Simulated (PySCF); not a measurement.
C3H9N. Atoms are numbered in the order given.

```xyz
13

C     -1.8847    -0.0928     0.2592
C     -0.4820    -0.5212    -0.1518
N      0.4880     0.5291     0.1005
C      1.8469     0.1783    -0.2570
H     -2.1739     0.8319    -0.2635
H     -2.6238    -0.8755     0.0281
H     -1.9374     0.1031     1.3441
H     -0.2210    -1.4808     0.3555
H     -0.4661    -0.7452    -1.2342
H      0.4454     0.8037     1.0816
H      2.5324     0.9994     0.0055
H      1.9200     0.0264    -1.3477
H      2.2271    -0.7519     0.2248
```
Charge 0, spin multiplicity 1.

Geometry: B3LYP-D3(BJ)/def2-SVP. Other conformers were not sampled.

These are PBE/def2-TZVP (PySCF) values and carry that method's errors.

Atomic charges (e):

```tsv
atom	IAO	Mulliken	meta-Löwdin	Löwdin
C1	-0.43	-0.34	-0.35	-0.33
C2	-0.15	-0.10	-0.10	-0.36
N3	-0.40	-0.28	-0.34	-0.04
C4	-0.32	-0.28	-0.25	-0.37
H5	0.15	0.12	0.12	0.12
H6	0.15	0.11	0.12	0.12
H7	0.14	0.10	0.11	0.12
H8	0.10	0.07	0.07	0.11
H9	0.14	0.09	0.11	0.13
H10	0.24	0.18	0.21	0.16
H11	0.15	0.12	0.12	0.12
H12	0.14	0.12	0.11	0.12
H13	0.10	0.09	0.08	0.10
```

Question: Give the Mayer and Wiberg (Löwdin basis) orders of the bonds. (The exact figures need the calculation; the answer reports its results.)

Answer: 
```json
[
 {"bond": "C1–C2", "Mayer": "1.02", "Wiberg": "1.32"},
 {"bond": "C2–N3", "Mayer": "1.03", "Wiberg": "1.37"},
 {"bond": "N3–C4", "Mayer": "1.03", "Wiberg": "1.44"},
 {"bond": "C1–H5", "Mayer": "0.96", "Wiberg": "0.90"},
 {"bond": "C1–H6", "Mayer": "0.96", "Wiberg": "0.90"},
 {"bond": "C1–H7", "Mayer": "0.97", "Wiberg": "0.91"},
 {"bond": "C2–H8", "Mayer": "0.94", "Wiberg": "0.86"},
 {"bond": "C2–H9", "Mayer": "0.94", "Wiberg": "0.86"},
 {"bond": "N3–H10", "Mayer": "0.92", "Wiberg": "0.88"},
 {"bond": "C4–H11", "Mayer": "0.97", "Wiberg": "0.92"},
 {"bond": "C4–H12", "Mayer": "0.97", "Wiberg": "0.92"},
 {"bond": "C4–H13", "Mayer": "0.95", "Wiberg": "0.92"}
]
```
